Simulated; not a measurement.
**Reading a saddle point**

A first-order saddle point of CH₁₀N₂Si, singlet, PBE0-D4/def2-TZVP, with one imaginary mode of 1464i cm⁻¹:

```
14
angstrom
Si -0.4651 0.1538 0.5525
N 0.5224 -1.3450 -0.0975
H -1.7471 -0.6143 0.5628
H -0.9322 1.5827 0.5602
N 0.5194 0.3345 1.9520
H 0.2131 -0.5189 -1.0499
C -0.2450 0.6603 -1.6361
H 1.5108 -1.4144 0.1083
H 0.0757 -2.2498 -0.0280
H 0.4300 1.1533 2.5298
H 1.0237 -0.4098 2.4030
H 0.0227 0.1631 -2.5814
H -1.2960 0.9449 -1.7176
H 0.3675 1.5598 -1.5579
```

Basis: def2-TZVPP and def2-QZVPP; cores frozen in the correlated methods. Extrapolation: Hartree–Fock as exp(−7.88 √X), correlation as X^−2.97.

Which contacts change along the imaginary mode, and what lies on either side? (A judgement: the text doesn't fix the answer.)

By the calculation: The step is SiN₂H₆ ([NH2][SiH2][NH2]) + CH₄ → CH₇NSi ([CH3][SiH2][NH2]) + NH₃, with the molecules in contact on both sides. Shortening one way: Si1–C7, N2–H6; lengthening the same way: Si1–N2, H6–C7.
```
  pair  one side (Å)  saddle (Å)  other side (Å)
Si1–C7          4.28        2.26            1.87
 N2–H6          2.87        1.30            1.01
Si1–N2          1.71        1.91            4.13
 H6–C7          1.09        1.39            4.01
```

Which side is lower, and how far does the saddle lie above each? (Judge from chemistry; the value comes from the calculation.)

The calculation gives: The side with Si1–N2, H6–C7 short is lower by 12.41 kcal/mol; the saddle lies 66.29 kcal/mol above it and 53.89 kcal/mol above the other (CCSD(T) at an estimated basis limit (MP2 extrapolated from triple and quadruple zeta, plus CCSD(T) − MP2 in triple zeta); electronic energies).

T1 diagnostic: at most 0.011.

Labels in which every atom is bracketed show which atoms are joined, not bond orders.

For scale, one of the runs: CCSD(T)/def2-TZVPP, 275 basis functions, launched by `dft run in.yaml --threads 8 --pin off --events-out ev --progress --plain --max-ram 19148MiB`. Hardware: 8 CPU threads of an Arm Neoverse V1, shared host. Wall time 110 s; peak host memory 7.5 GiB.
